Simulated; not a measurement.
Q: Coulomb parameter of the 4f shell of the europium ion Eu2+ in the model configuration [Xe] 4f5.5 5d1.5, as a second difference U = [E(n + 0.5) + E(n - 0.5) - 2 E(n)] / (0.5)^2 with all orbitals relaxed. "Bare": the charge of the atom changes with n. "Screened": the 5d shell takes up the change at fixed total charge, which measures U(4f,4f) + U(5d,5d) - 2 U(4f,5d). Method: Dirac Kohn-Sham, LDA (Slater exchange, Perdew-Wang correlation), spin-unpolarised, spherical densities, finite nucleus; open shells are shared between the two j in proportion to 2j + 1; Fermi nuclear charge, rms radius 5.1115 fm; computed with a radial shooting solver on a logarithmic mesh with Libxc functionals. Estimate both.

A: U(bare) = 17.260 eV, U(screened by 5d) = 5.224 eV.

Cost: 5 timed runs behind this needed 0.2 to 0.21 s of wall time each (median 0.21 s), on one thread (processor not recorded).
